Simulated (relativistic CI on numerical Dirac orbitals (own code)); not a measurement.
Inner-shell lines of Rf XCIII

These numbers are calculated, not measured: Dirac-Coulomb-Breit CI, orbitals from a KLI potential per configuration, model QED (radiative potential, 1s self-energy scaled to tabulated hydrogen-like ionisation energies), unscaled Slater integrals (own radial code, finite nucleus).

CI space (outside the closed core 1s2 2p6): 2s²3s², 2s3s²3p, 2s3s²4p, 2s²3s3p, 2s3s3p², 2s3s3p4p. Levels of other configurations are missing.

The table holds the strongest lines. The upper levels have an inner-shell vacancy. Auger decay, open to those above the ionisation limit, is not computed, and radiative decays to configurations outside the model are missing too. Absolute energies can be off by a few tenths of a per cent, so close lines can change order. LS names give the leading component, which can be well under half, for lower levels too. Brackets number the levels in order of energy.

```
   λ (Å)              Upper             Lower   A (s⁻¹)  gA (s⁻¹)
0.508392   2s3s3p² ⁵P2 [12]  2s²3s3p ³P°2 [4]  1.01e+15  5.07e+15
0.508345   2s3s3p² ³D2 [15]  2s²3s3p ¹P°1 [5]  7.37e+14  3.69e+15
0.508241    2s3s3p² ⁵P1 [8]  2s²3s3p ³P°1 [3]  2.23e+15  6.68e+15
0.507809   2s3s3p² ³D3 [13]  2s²3s3p ³P°2 [4]  2.24e+15  1.57e+16
0.507792   2s3s3p² ¹P1 [17]  2s²3s3p ¹P°1 [5]  1.93e+15  5.80e+15
0.507765   2s3s²3p ³P°1 [6]    2s²3s² ¹S0 [1]  2.27e+15  6.80e+15
 0.50768   2s3s3p² ³P1 [14]  2s²3s3p ³P°2 [4]  1.76e+15  5.28e+15
 0.50768    2s3s3p² ⁵P1 [8]  2s²3s3p ³P°0 [2]  1.13e+15  3.39e+15
0.507101   2s3s3p² ³D2 [15]  2s²3s3p ³P°2 [4]  8.94e+14  4.47e+15
0.507083   2s3s3p² ¹D2 [19]  2s²3s3p ¹P°1 [5]  1.44e+15  7.19e+15
0.506831    2s3s3p² ³P0 [9]  2s²3s3p ³P°1 [3]  3.26e+15  3.26e+15
0.468856   2s3s3p² ³P1 [14]  2s²3s3p ³P°0 [2]  1.19e+15  3.56e+15
 0.46884   2s3s3p² ³D2 [15]  2s²3s3p ³P°1 [3]  1.39e+15  6.97e+15
0.468374  2s3s²3p ¹P°1 [11]    2s²3s² ¹S0 [1]  1.59e+15  4.78e+15
0.468371   2s3s3p² ¹P1 [23]  2s²3s3p ¹P°1 [5]  2.04e+15  6.11e+15
 0.46837   2s3s3p² ¹P1 [17]  2s²3s3p ³P°1 [3]  1.15e+15  3.45e+15
0.468184   2s3s3p² ³P2 [21]  2s²3s3p ³P°2 [4]  2.07e+15  1.03e+16
0.388189  2s3s3p4p ³D2 [30]  2s²3s3p ³P°1 [3]  8.00e+14  4.00e+15
0.387659  2s3s3p4p ³D3 [45]  2s²3s3p ³P°2 [4]  8.29e+14  5.80e+15
0.387131  2s3s3p4p ³D2 [51]  2s²3s3p ¹P°1 [5]  6.37e+14  3.19e+15
```

Timing: the calculation behind this needed 0.53 s of wall time on one thread (processor not recorded).
